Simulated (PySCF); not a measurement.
A PySCF script (with the pyscf-properties extension) for the NMR shieldings of `CC(C)(C)[NH][AlH2]`, C4H12AlN, on a GFN2-xTB geometry:

```python
import basis_set_exchange as bse
import numpy as np
from pyscf import gto, dft
from pyscf.prop import nmr

atoms = """
C    -0.267557   -0.675105   -1.615355
C    -0.275643   -0.201489   -0.157099
C    -1.524934   -0.735358    0.553313
C    -0.253541    1.321400   -0.100362
N     0.932006   -0.658599    0.531072
Al    2.110511    0.495954    1.199258
H    -0.244750   -1.762351   -1.658941
H     0.615215   -0.291315   -2.121787
H    -1.155480   -0.326601   -2.137823
H    -1.519951   -0.416469    1.593052
H    -2.427563   -0.364489    0.073144
H    -1.539826   -1.823177    0.525769
H    -1.114680    1.761868   -0.596766
H    -0.236704    1.642342    0.943604
H     0.660224    1.685752   -0.576984
H     0.953104   -1.673492    0.533804
H     3.315155    0.983872    0.364137
H     1.965654    1.043573    2.636308
"""
names = dict.fromkeys(["C", "N", "Al", "H"], "pcSseg-1")
basis = {el: gto.basis.parse(bse.get_basis(n, elements=[el], fmt="nwchem")) for el, n in names.items()}
mol = gto.M(atom=atoms, basis=basis, charge=0, verbose=0)
mf = dft.RKS(mol, xc="PBE0")
mf.grids.level = 2
mf.grids.alignment = dft.numint.BLKSIZE   # the property module wants whole blocks of grid points
mf.conv_tol = 1e-9
mf.kernel()

calc = nmr.RKS(mf)   # GIAO
C = mf.mo_coeff
Co = C[:, mf.mo_occ > 0]
resp = mf.gen_response(singlet=True, hermi=2)
def vind(x):   # induced exchange potential for any number of trial vectors
    d = np.einsum("pi,xij,qj->xpq", C, 2 * x.reshape(-1, C.shape[1], Co.shape[1]), Co, optimize=True)
    return np.einsum("xpq,pi,qj->xij", resp(d - d.transpose(0, 2, 1)), C, Co, optimize=True).ravel()
mo1, _ = nmr.rhf.solve_mo1(calc, with_cphf=vind)
sigma = calc.kernel(mo1)
for i, s in enumerate(sigma):   # ppm
    print("%2d %-2s %9.2f" % (i, mol.atom_pure_symbol(i), np.trace(s) / 3))
```

Problem. What does it print?

Solution. 
```
 0 C     149.11
 1 C     132.06
 2 C     149.36
 3 C     156.35
 4 N     203.03
 5 Al    336.78
 6 H      30.49
 7 H      30.23
 8 H      30.51
 9 H      30.23
10 H      30.51
11 H      30.49
12 H      30.14
13 H      29.98
14 H      30.22
15 H      31.96
16 H      26.41
17 H      26.42
```

These numbers come from an equivalent density-fitted implementation of the same equations, which agrees with the script to about 0.01 ppm for H and up to a few tenths of a ppm for heavy atoms, so last digits may differ.

Size and cost of the density-fitted run: 169 basis functions, 44 s wall time on 1 thread of an Arm Neoverse N1, shared host; peak memory 0.77 GiB.
